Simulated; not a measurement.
Consider the redistribution: `CO[SiH2]CF` + `[F][Zn][CH2]S` → `CO[SiH2]CS` + `F[CH2][Zn][F]`.

Gas-phase electronic energies from the program, PBE0-D4/def2-TZVP geometries. CCSD(T)/CBS is the MP2 limit (def2-TZVPP, def2-QZVPP) plus CCSD(T) − MP2 in def2-TZVPP, frozen cores. Functionals use def2-TZVPP. B3LYP here is the variant with VWN-RPA as its local correlation; programs differ in this. Scalar relativity is left out up to krypton. Each species was taken in one conformer, which may not be the lowest.

`CO[SiH2]CF`:

```xyz
12

C    -0.801    1.561    0.762
O    -1.071    0.686   -0.312
Si    0.072   -0.221   -1.054
C     0.701   -1.618    0.052
F     1.360   -1.094    1.165
H    -1.683    2.183    0.924
H     0.051    2.215    0.542
H    -0.585    1.007    1.680
H     1.238    0.623   -1.436
H    -0.568   -0.831   -2.246
H    -0.120   -2.248    0.412
H     1.404   -2.264   -0.488
```

`[F][Zn][CH2]S`:

Cartesian coordinates in Å:
```
F -1.030 -2.787 0.920
Zn -0.502 -1.306 0.150
C 0.102 0.343 -0.633
S 1.118 1.308 0.523
H -0.706 0.951 -1.040
H 0.774 0.104 -1.460
H 0.244 1.388 1.539
```

`CO[SiH2]CS`:

Z-matrix (Å, degrees):
```
C
O 1 1.408
H 1 1.096 2 111.4
H 1 1.096 2 111.5 3 -121.5
H 1 1.091 2 108.3 3 119.2
Si 2 1.645 1 123.3 3 63.8
C 6 1.864 2 106.0 1 174.5
H 6 1.493 2 110.0 1 -65.6
H 6 1.489 2 110.5 1 54.5
S 7 1.813 6 111.4 2 -56.1
H 7 1.093 6 108.8 2 -172.6
H 7 1.092 6 112.0 2 68.8
H 10 1.343 7 96.7 6 45.6
```

`F[CH2][Zn][F]`:

Cartesian coordinates in Å:
```
F -0.332 -1.534 0.754
C 0.212 -0.671 -0.192
Zn -0.287 1.163 0.215
F -0.737 2.814 0.582
H 1.298 -0.799 -0.181
H -0.154 -0.973 -1.177
```

```tsv
level	ΔE (kcal/mol)	difference from CCSD(T)/CBS
r2SCAN-D4	-1.3	-0.5
PBE0-D4	-1.4	-0.6
B3LYP-D4	-1.3	-0.5
ωB97X-V	-1.1	-0.3
ωB97M-V	-1.3	-0.5
PBE	-1.1	-0.3
SCS-MP2/def2-TZVPP	-0.6	0.2
CCSD/def2-TZVPP	-0.7	0.1
SCS-MP2/def2-QZVPP	-0.7	0.1
CCSD/CBS(def2)	-0.7	0.1
CCSD(T)/CBS	-0.8	0
```

Largest T1 diagnostic among the species: 0.016.

In def2-TZVPP, CCSD(T) changes the Hartree–Fock value by −0.9 kcal/mol (the triples alone add −0.1 kcal/mol) and MP2 changes it by −1.0 kcal/mol.

CCSD(T)/CBS has its own doubt, a few kJ/mol, so smaller differences from it don't rank the levels.

Wall times of runs on species here (6 to 13 atoms): PBE0-D4/def2-TZVPP single point (4 runs), 2.3 to 3.9 s each on 2 to 4 threads; r2SCAN-D4/def2-TZVPP single point (4 runs), 3.8 to 6 s each on 2 to 4 threads; wB97M-V/def2-TZVPP single point (4 runs), 9 to 14 s each on 2 to 4 threads; B97M-V/def2-TZVPP single point (3 runs), 8 to 12 s each on 2 to 4 threads; PBE0-D4/def2-TZVP relaxation (4 runs), 19 to 31 s each on 2 to 4 threads; CCSD(T)/def2-TZVPP single point (2 runs), 2.5 to 4 min each on 4 threads. They ran on Arm Neoverse V1 or Arm Neoverse V2 (where recorded). Some hosts were shared, so the times are rough. The program was a development build.
